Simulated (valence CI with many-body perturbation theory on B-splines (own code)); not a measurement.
## Forbidden lines of Bh LXVII

Method: relativistic CI+MBPT: five valence electrons over a frozen Dirac-Fock core [Kr], radial functions for each j: 7 s, 7 p, 8 d, 6 f, 4 g, 1 h, with the one-electron correlation potential Σ1, the two-electron term Σ2, the three-electron term Σ3, Breit, model QED; selected CI, second order for the rest (own B-spline code, finite nucleus).

No measured spectrum was set against this ion. As an estimate, large intervals hold to a few tenths of a per cent, small ones and those within an open d or f shell to about a per cent. The list stops below the first excitations out of the core. Only levels of the ground parity were solved; by the run's estimate the other parity begins above the list, which can be wrong where configurations are misplaced.

Lines 1 to 14 of 14 in falling wavelength, among levels below 236.24 eV, chosen from the decays that carry over 1 % of a level's rate. Wavelengths and rates use the calculated energies. Electric multipoles are in the length gauge, E1 and E2 with the static RPA response of the core. S is in atomic units (e²a₀⁴ for E2 and M2, e²a₀⁶ for E3), for M1 in squared Bohr magnetons. Weak lines are less certain than strong ones. Lines between different terms over intervals too small for the method are left out, as are lines whose strength nearly cancels. The highest levels of a list are the least certain.

Levels are named by their leading jj configuration (3d3/2^4 stands for four electrons in 3d with j = 3/2), which in mixed levels can hold well under half, so a name can repeat and another be missing. Letters in brackets count levels of one name in rising energy.

```tsv
λ vac (nm)	Upper	Lower	Type	A (s⁻¹)	S (a.u.)
896.4	(4d3/2^3 4d5/2^2) J=11/2	(4d3/2^3 4d5/2^2) J=7/2 [a]	E2	1.40e-07	8.69e-05
252.4	(4d3/2^3 4d5/2^2) J=9/2	(4d3/2^3 4d5/2^2) J=7/2 [a]	M1	4.61e+02	2.75e+00
127.5	(4d3/2^3 4d5/2^2) J=1/2	(4d3/2^3 4d5/2^2) J=3/2 [a]	M1	7.23e+03	1.11e+00
83.60	(4d3/2^3 4d5/2^2) J=5/2 [b]	(4d3/2^3 4d5/2^2) J=5/2 [a]	M1	8.50e+03	1.11e+00
10.72	(4d3/2^3 4d5/2^2) J=5/2 [a]	(4d3/2^4 4d5/2) J=5/2	M1	2.28e+07	6.25e+00
10.09	(4d3/2^3 4d5/2^2) J=7/2 [a]	(4d3/2^4 4d5/2) J=5/2	M1	9.79e+06	2.98e+00
9.983	(4d3/2^3 4d5/2^2) J=3/2 [a]	(4d3/2^4 4d5/2) J=5/2	M1	1.97e+07	2.91e+00
9.702	(4d3/2^3 4d5/2^2) J=9/2	(4d3/2^4 4d5/2) J=5/2	E2	1.81e+04	1.39e-03
9.502	(4d3/2^3 4d5/2^2) J=5/2 [b]	(4d3/2^4 4d5/2) J=5/2	M1	1.77e+05	3.38e-02
9.502	(4d3/2^3 4d5/2^2) J=5/2 [b]	(4d3/2^4 4d5/2) J=5/2	E2	6.49e+04	2.69e-03
9.325	(4d3/2^3 4d5/2^2) J=7/2 [b]	(4d3/2^4 4d5/2) J=5/2	M1	3.92e+05	9.42e-02
9.259	(4d3/2^3 4d5/2^2) J=1/2	(4d3/2^4 4d5/2) J=5/2	E2	5.42e+04	6.59e-04
8.505	(4d3/2^3 4d5/2^2) J=3/2 [b]	(4d3/2^4 4d5/2) J=5/2	M1	9.97e+05	9.09e-02
8.505	(4d3/2^3 4d5/2^2) J=3/2 [b]	(4d3/2^4 4d5/2) J=5/2	E2	3.81e+04	6.06e-04
```

Run time: the calculation behind this took 2.6 min of wall time on one thread of Arm Neoverse V1. The host was shared with other jobs.
